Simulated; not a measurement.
Neutral roentgenium, configuration [Rn] 5f14 6d10 7s1 (a chosen configuration; the ground configuration is not known). Method: scalar-relativistic Kohn-Sham, BLYP, spin-polarised, spherical densities, finite nucleus; open shells are filled with parallel spins first (spin-orbit coupling, left out, can overturn this in heavy ions); Fermi nuclear charge, rms radius 6.05 fm (estimated from 0.836 A^(1/3) + 0.57 fm); computed with a radial shooting solver on a logarithmic mesh with Libxc functionals.

Local quantities along the radius. ELF = 1/(1 + alpha^2) is the electron localisation function; alpha = (tau - tau_W)/tau_unif compares the Pauli kinetic energy density with that of the uniform gas (summed over spins); s = |grad rho|/(2 (3 pi^2)^(1/3) rho^(4/3)) is the reduced gradient; 4 pi r^2 rho is in e/bohr; r v_xc is r times the local exchange-correlation potential of spin up (hartree bohr). tau is taken from the large components.

| r (bohr) | ELF | alpha | s | 4 pi r^2 rho | r v_xc |
|---|---|---|---|---|---|
| 0.00115 | 1.000 | 0.02037 | 0.9124 | 73.63 | -0.2293 |
| 0.001571 | 0.999 | 0.02780 | 0.8246 | 96.99 | -0.2663 |
| 0.002146 | 0.998 | 0.04041 | 0.7679 | 123.0 | -0.3091 |
| 0.002932 | 0.996 | 0.06367 | 0.7409 | 148.4 | -0.3563 |
| 0.004037 | 0.987 | 0.1129 | 0.7429 | 168.1 | -0.4055 |
| 0.005515 | 0.953 | 0.2226 | 0.7693 | 174.7 | -0.4491 |
| 0.007535 | 0.809 | 0.4858 | 0.7959 | 166.1 | -0.4828 |
| 0.01029 | 0.490 | 1.020 | 0.7394 | 150.4 | -0.5071 |
| 0.01406 | 0.334 | 1.413 | 0.5067 | 148.5 | -0.5414 |
| 0.01921 | 0.498 | 1.005 | 0.3014 | 178.3 | -0.6486 |
| 0.02625 | 0.727 | 0.6125 | 0.3186 | 222.0 | -0.7952 |
| 0.03586 | 0.709 | 0.6409 | 0.4397 | 226.8 | -0.8799 |
| 0.04899 | 0.414 | 1.190 | 0.4475 | 190.2 | -0.8898 |
| 0.06692 | 0.430 | 1.152 | 0.2126 | 195.8 | -0.9954 |
| 0.09143 | 0.690 | 0.6704 | 0.2695 | 231.0 | -1.215 |
| 0.1249 | 0.494 | 1.012 | 0.4202 | 184.8 | -1.216 |
| 0.172 | 0.412 | 1.195 | 0.1798 | 160.7 | -1.274 |
| 0.235 | 0.704 | 0.6492 | 0.2911 | 174.6 | -1.520 |
| 0.321 | 0.415 | 1.187 | 0.5201 | 99.14 | -1.348 |
| 0.4386 | 0.451 | 1.104 | 0.2032 | 72.25 | -1.362 |
| 0.5992 | 0.634 | 0.7591 | 0.3552 | 66.43 | -1.510 |
| 0.8186 | 0.447 | 1.111 | 0.4819 | 37.49 | -1.368 |
| 1.118 | 0.513 | 0.9743 | 0.4791 | 21.50 | -1.282 |
| 1.528 | 0.538 | 0.9268 | 0.6064 | 11.79 | -1.190 |
| 2.087 | 0.436 | 1.138 | 0.8122 | 5.360 | -1.055 |
| 2.851 | 0.303 | 1.515 | 1.237 | 1.930 | -0.8651 |
| 3.895 | 0.117 | 2.741 | 2.268 | 0.4674 | -0.6380 |
| 5.322 | 0.015 | 8.048 | 5.171 | 0.06328 | -0.4306 |
| 7.27 | 0.001 | 43.99 | 15.41 | 0.003857 | -0.2423 |

On this mesh the ELF has minima near r = 0.014, 0.057, 0.15, 0.37, 0.82 bohr, which separate the shells, and maxima near 0.031 (0.75), 0.091 (0.69), 0.23 (0.70), 0.60 (0.63), 1.3 (0.55).

Self-consistent cycle (total energy in hartree, residual of the potential): 1: -45782.06509, 2e+01; 2: -45786.78335, 1e+01; 3: -45783.95122, 2e+00; 4: -45782.77036, 2e-01; 5: -45782.77965, 1e-02; 6: -45782.78011, 7e-03; 7: -45782.78226, 2e-03; 8: -45782.78230, 3e-03; 9: -45782.78231, 7e-04; 10: -45782.78231, 1e-04; 11: -45782.78231, 1e-05; 12: -45782.78231, 5e-08; 13: -45782.78231, 3e-08; 14: -45782.78231, 8e-09.

Timing: the calculation behind this took 0.42 s of wall time on one thread (processor not recorded).
